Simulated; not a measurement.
Process, species as SMILES: [CH][NH] → [CH2][N]
Geometries: B3LYP-D3(BJ)/def2-TZVP minima from the program, one conformer each, not searched for the lowest. Markedly spin-contaminated UHF reference, which strains HF and MP2: [CH2][N].

Quantity: isomerisation energy (enthalpy at 298 K, with B3LYP-D3(BJ) rigid-rotor harmonic-oscillator terms), in kcal/mol. Valence correlation only, unless marked. Open shells are spin-unrestricted. Spin-orbit coupling is left out. Non-relativistic. CBS marks a two-point X^-3 extrapolation of the correlation energy; Hartree-Fock from the larger set.

| level | program | isomerisation energy (kcal/mol) |
|---|---|---|
| HF/def2-QZVPP | unnamed code | -18.2 |
| SVWN5/def2-TZVPD | unnamed code | -2.9 |
| revPBE-D4/def2-TZVPD | unnamed code + dftd4 | -6.9 |
| BHLYP/def2-TZVPD | unnamed code | -11.0 |
| r2SCAN0-D4/def2-TZVPD | unnamed code + dftd4 | -9.7 |
| r2SCAN0/def2-TZVPD | unnamed code | -9.7 |
| CAM-B3LYP-D3(BJ)/def2-TZVPD | unnamed code + dftd3 | -8.4 |

Problem. Estimate the value at CCSD(T)/CBS(def2-TZVPPD,def2-QZVPPD) as computed with an electronic-structure code.

Solution. -7.6 kcal/mol, so CAM-B3LYP-D3(BJ)/def2-TZVPD differs from it by -0.8 kcal/mol.
